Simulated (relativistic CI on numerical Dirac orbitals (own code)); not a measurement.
Calculated levels, Rn61+

Computed by Dirac-Coulomb-Breit CI, separate exchange-only KLI orbitals for each configuration, QED by a radiative potential, unscaled Slater integrals (own radial code, finite nucleus).

CI space (outside the closed core [Ne]): 3s²3p⁶3d⁷, 3s²3p⁵3d⁸, 3s²3p⁴3d⁹, 3s3p⁶3d⁸, 3p⁶3d⁹, 3s3p⁵3d⁹, 3s²3p⁶3d⁶4s, 3s²3p⁶3d⁶4p, 3s²3p⁴3d⁸4s, 3s²3p⁶3d⁶4d, 3s²3p⁴3d⁸4p, 3s²3p⁵3d⁷4s, 3s²3p⁶3d⁶4f, 3s²3p⁵3d⁷4p, 3s²3p⁶3d⁵4s², 3s3p⁶3d⁷4s. Levels of other configurations are missing.

The lowest level is 3s²3p⁶3d⁷ ⁴F9/2, with 54 % of that term; Hund's rules for 3s²3p⁶3d⁷ give ⁴F with J = 9/2, in agreement.

```csv
No.,Configuration,Term,J,E (10³ cm⁻¹),%,Next component (%)
1,3s²3p⁶3d⁷,⁴F,9/2,0.0,54,39 ²G
2,3s²3p⁶3d⁷,²P,3/2,128.9,49,29 ²D
3,3s²3p⁶3d⁷,²D,5/2,205.7,53,22 ⁴P
4,3s²3p⁶3d⁷,⁴F,7/2,1110.4,82,17 ²G
5,3s²3p⁶3d⁷,⁴F,9/2,1171.2,39,37 ²H
6,3s²3p⁶3d⁷,⁴P,3/2,1211.5,37,32 ²D
7,3s²3p⁶3d⁷,⁴P,5/2,1235.5,55,23 ²D
8,3s²3p⁶3d⁷,²P,1/2,1243.1,51,49 ⁴P
9,3s²3p⁶3d⁷,²H,11/2,1252.9,100,
10,3s²3p⁶3d⁷,²F,7/2,1330.9,60,37 ²G
11,3s²3p⁶3d⁷,²F,5/2,1369.4,58,32 ²D
12,3s²3p⁶3d⁷,²D,3/2,1556.5,89,7 ²P
13,3s²3p⁶3d⁷,⁴F,5/2,2287.6,68,28 ²D
14,3s²3p⁶3d⁷,⁴P,3/2,2332.4,37,36 ⁴F
15,3s²3p⁶3d⁷,²H,9/2,2371.9,56,37 ²G
16,3s²3p⁶3d⁷,⁴P,1/2,2386.7,51,49 ²P
17,3s²3p⁶3d⁷,²G,7/2,2398.2,47,39 ²F
18,3s²3p⁶3d⁷,²D,5/2,2650.4,65,23 ²F
19,3s²3p⁶3d⁷,²D,3/2,3528.6,50,28 ⁴F
20,3p⁵3d⁸(3F),⁴G°,11/2,4498.3,88,12 ²H°
21,3p⁵3d⁸(1D),²D°,5/2,4615.7,56,18 ²F°
22,3p⁵3d⁸(1D),²F°,7/2,4628.9,53,39 ⁴D°
23,3p⁵3d⁸(3F),⁴F°,9/2,4687.0,57,36 ²G°
24,3p⁵3d⁸(1D),²P°,1/2,4808.9,53,30 ²S°
25,3p⁵3d⁸(3F),⁴D°,7/2,4944.4,44,40 ²F°
26,3p⁵3d⁸(1S),²P°,3/2,4953.7,58,15 ⁴D°
27,3p⁵3d⁸(3F),²D°,5/2,4970.5,57,16 ²F°
28,3p⁵3d⁸(1S),²P°,3/2,5058.6,43,27 ²D°
29,3p⁵3d⁸(3F),⁴G°,9/2,5687.9,65,23 ²G°
30,3p⁵3d⁸(3F),⁴F°,7/2,5743.4,33,31 ⁴D°
31,3p⁵3d⁸(3P),⁴P°,5/2,5857.7,50,23 ⁴D°
32,3p⁵3d⁸(3F),²D°,3/2,5864.5,46,36 ⁴D°
33,3p⁵3d⁸(3F),⁴D°,5/2,5864.8,47,34 ²F°
34,3p⁵3d⁸(3P),²S°,1/2,5876.7,35,22 ⁴D°
35,3p⁵3d⁸(1G),²H°,11/2,5890.9,88,12 ⁴G°
36,3p⁵3d⁸(1G),²G°,7/2,5930.9,50,36 ²F°
37,3p⁵3d⁸(3P),⁴D°,5/2,6013.3,37,30 ²D°
38,3p⁵3d⁸(1G),²G°,7/2,6057.1,35,25 ²F°
39,3p⁵3d⁸(3P),⁴S°,3/2,6070.5,42,22 ²P°
40,3p⁵3d⁸(1G),²G°,9/2,6082.9,63,19 ²H°
41,3p⁵3d⁸(3P),²D°,3/2,6177.5,54,15 ⁴P°
42,3p⁵3d⁸(1G),²F°,5/2,6209.2,75,17 ²D°
43,3p⁵3d⁸(3P),²P°,1/2,6214.2,62,29 ⁴D°
44,3p⁵3d⁸(3F),⁴D°,3/2,7007.6,30,26 ⁴F°
45,3p⁵3d⁸(3F),²G°,7/2,7089.4,37,29 ⁴G°
46,3p⁵3d⁸(3F),⁴D°,1/2,7093.7,61,36 ²P°
47,3p⁵3d⁸(1D),²D°,5/2,7100.7,32,24 ²F°
48,3p⁵3d⁸(1S),²P°,3/2,7348.7,49,19 ⁴D°
49,3p⁴(1D)3d⁹,²F,7/2,9352.2,49,40 ⁴D
50,3p⁴(3P)3d⁹,⁴F,9/2,9375.9,69,31 ²G
51,3p⁴(3P)3d⁹,²P,1/2,9470.0,72,16 ²S
52,3p⁴(1S)3d⁹,²D,5/2,9659.9,69,23 ⁴D
53,3p⁴(3P)3d⁹,²P,3/2,9731.7,47,32 ²D
54,3p⁴(1S)3d⁹,²D,5/2,9767.9,49,29 ⁴P
55,3p⁵3d⁸(3F),⁴D°,7/2,10175.7,45,25 ²F°
56,3p⁵3d⁸(3F),²G°,9/2,10273.1,49,22 ⁴G°
57,3p⁵3d⁸(1D),²P°,3/2,10293.7,31,30 ²D°
58,3p⁵3d⁸(1D),²F°,5/2,10345.8,40,34 ²D°
59,3p⁵3d⁸(1S),²P°,1/2,10541.6,67,24 ⁴D°
60,3p⁴(3P)3d⁹,⁴P,3/2,10645.3,29,24 ²D
61,3p⁴(3P)3d⁹,²F,7/2,10714.6,35,31 ²G
62,3p⁴(3P)3d⁹,⁴P,1/2,10736.2,59,17 ²P
63,3p⁴(1D)3d⁹,²F,5/2,10747.9,37,26 ⁴D
64,3p⁴(1S)3d⁹,²D,3/2,10942.7,71,15 ⁴D
65,3p⁵3d⁸(3F),⁴G°,7/2,11156.6,45,24 ²G°
66,3p⁵3d⁸(3F),⁴F°,5/2,11161.7,26,23 ²D°
67,3p⁵3d⁸(3P),⁴D°,3/2,11216.4,39,24 ²D°
68,3p⁵3d⁸(3P),⁴P°,1/2,11245.1,50,28 ⁴D°
69,3p⁵3d⁸(1G),²H°,9/2,11286.8,63,29 ²G°
70,3p⁵3d⁸(3F),²D°,5/2,11506.2,31,26 ⁴D°
```

Energies count from the lowest computed level; ° marks odd parity. Percentages are summed over parent terms; the parents shown are those of the largest component, closed shells are left out there.

The mean weight of the leading LS term, summed over parents, in these 70 levels is 53 %, and that of the leading jj configuration (from the same eigenvectors) 99 %, so jj coupling describes them better and the LS labels are nominal.

At this charge energies of transitions that change n are usually good to better than 1 %, and those within a shell (Δn = 0) to a few per cent.

LS names give the leading component of a level, which can be under half, so a name can repeat, a term be missing and a line seem to break the LS rules.

Run time: the run behind this took 1.5 s of wall time on one thread (processor not recorded).
